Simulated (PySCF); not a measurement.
One of the candidates below gave these computed data.

All candidates are C7H11F.

| technique | computed result |
| --- | --- |
| 1H NMR | chemical shifts (computed TMS as zero) by class: 5.31 (1 H), 2.36 (1 H), 2.33 (1 H), 2.17 (1 H), 1.87 (1 H), 1.73 (1 H), 1.61 (1 H), 1.05 (3 H), 0.86 (1 H) ppm [GIAO PBE0/pcSseg-1] |
| Dipole | 2.05 D [PBE0/def2-SVPD] |
| Rotational structure | rotational constants A, B, C: 3.042, 1.705, 1.172 GHz [GFN2-xTB] |
| 13C NMR | chemical shifts (computed TMS as zero) by class: 170.8 (1 C), 115.7 (1 C), 35.1 (1 C), 33.5 (1 C), 29.8 (1 C), 26.4 (1 C), 24.6 (1 C) ppm [GIAO PBE0/pcSseg-1] |
| UV, strongest line | among the 6 lowest singlet transitions: S2 at 7.04 eV (176 nm, f = 0.142) [TDDFT PBE0/def2-SVPD] |
| Polarisability | 80.9 au [PBE0/def2-SVPD] |
| NMR, other nuclei | isotropic shieldings of nuclei other than C and H, by class: 271 (1 F) ppm [GIAO PBE0/pcSseg-1] |
| Triplet | lowest triplet excitation (Tamm–Dancoff): 4.38 eV [TDA PBE0/def2-SVPD] |

Electronic properties: PySCF, gas phase, density fitting. Levels stand in brackets. Geometry: GFN2-xTB, one conformer, isolated molecule. Each NMR value is the plain mean over a class of atoms that symmetry, rotation or inversion makes alike.

**Question.** Which candidate is it?
A. `CC#CC[C@H](C)CF`
B. `C=C1CCC[C@H]1CF`
C. `C#CC(C)(C)CCF`
D. `C[C@@H]1C=C(F)CCC1`
E. `CC[C@]1(CF)[C@@H]2C[C@@H]21`

**Answer.** D. It is `C[C@@H]1C=C(F)CCC1`. Numbering: `[CH3:1][C@@H:2]1[CH:3]=[C:4]([F:5])[CH2:6][CH2:7][CH2:8]1`. Its formula, C7H11F, gives 2 degrees of unsaturation: 1 ring and 1 π bond in the structure found. 7 carbons fall into 7 classes; from least to most shielded: vinylic C–F carbon [C4] (170.8 ppm), alkene CH carbon [C3] (115.7 ppm), ring CH2 carbon [C8] (35.1 ppm), allylic carbon [C2] (33.5 ppm), allylic carbon [C6] (29.8 ppm), ring CH2 carbon [C7] (26.4 ppm), methyl carbon [C1] (24.6 ppm). Hydrogen classes from least to most shielded: 1 H on an alkene CH carbon, C3 (5.31 ppm), 1 H on an allylic carbon, C2 (2.36 ppm), 1 H on an allylic carbon, C6 (2.33 ppm), 1 H on an allylic carbon, C6 (2.17 ppm), 1 H on a ring CH2 carbon, C7 (1.87 ppm), 1 H on a ring CH2 carbon, C8 (1.73 ppm), 1 H on a ring CH2 carbon, C7 (1.61 ppm), 3 H on a methyl carbon, C1 (1.05 ppm), 1 H on a ring CH2 carbon, C8 (0.86 ppm). The other shieldings belong to: 271 ppm, vinyl fluorine [F5]. The optimised geometry has point group C1 and is an asymmetric top.

The others, at the same levels:
- `CC#CC[C@H](C)CF` fails: its computed 13C shifts are 91.7 (1 C), 86.4 (1 C), 82.3 (1 C), 37.0 (1 C), 24.2 (1 C), 17.1 (1 C), 4.6 (1 C) ppm, 1H shifts are 4.69 (1 H), 4.67 (1 H), 2.32 (1 H), 2.31 (1 H), 1.97 (3 H), 1.81 (1 H), 1.30 (3 H) ppm and rotational constant A is 3.306 GHz (against 3.042 GHz).
- `C#CC(C)(C)CCF` fails: it has 6 carbon classes against 7; its computed 13C shifts are 95.2 (1 C), 85.6 (1 C), 76.9 (1 C), 46.7 (1 C), 32.1 (2 C), 28.7 (1 C) ppm, 1H shifts are 5.08 (2 H), 1.89 (2 H), 1.66 (1 H), 1.26 (6 H) ppm and rotational constant A is 2.685 GHz (against 3.042 GHz).
- `CC[C@]1(CF)[C@@H]2C[C@@H]21` fails: it has 6 carbon classes against 7; its computed 13C shifts are 84.5 (1 C), 54.1 (1 C), 25.1 (1 C), 18.1 (1 C), 14.4 (1 C), 9.3 (2 C) ppm, 1H shifts are 4.74 (2 H), 1.84 (2 H), 1.44 (1 H), 1.04 (2 H), 0.94 (1 H), 0.89 (3 H) ppm and rotational constant A is 2.537 GHz (against 3.042 GHz).
- `C=C1CCC[C@H]1CF` fails: its computed 13C shifts are 163.9 (1 C), 115.1 (1 C), 91.6 (1 C), 48.9 (1 C), 37.3 (1 C), 32.2 (1 C), 28.6 (1 C) ppm, 1H shifts are 5.83 (1 H), 5.45 (1 H), 4.88 (1 H), 4.55 (1 H), 2.88 (1 H), 2.61 (1 H), 2.49 (1 H), 1.76 (1 H), 1.75 (1 H), 1.65 (1 H), 0.95 (1 H) ppm and rotational constant A is 3.345 GHz (against 3.042 GHz).

Each candidate is one conformer, not necessarily the lowest. The conformers computed, where there is a choice (atom-mapped SMILES and torsion angles):
- `[CH3:1][C:2]#[C:3][CH2:4][C@H:5]([CH3:6])[CH2:7][F:8]`: C3–C4–C5–C6 62°, C4–C5–C7–F8 -171°
- `[CH:1]#[C:2][C:3]([CH3:4])([CH3:5])[CH2:6][CH2:7][F:8]`: C2–C3–C6–C7 -59°, C3–C6–C7–F8 172°
- `[CH3:1][CH2:2][C@:3]1([CH2:4][F:5])[C@@H:6]2[CH2:7][C@H:8]12`: C1–C2–C3–C4 86°, C2–C3–C4–F5 -176°

The conformers of `C[C@@H]1C=C(F)CCC1` and `C=C1CCC[C@H]1CF` aren't listed.

Wall time of the runs with 19 atoms in the input: PBE0/pcSseg-1 NMR shielding (5 runs), 22 to 60 s each; TDDFT PBE0/def2-SVPD, 99 s. They ran on one thread of Arm Neoverse N1 or Arm Neoverse V2 (where recorded). This isn't a like-for-like benchmark. Some hosts were shared, so the times are rough.
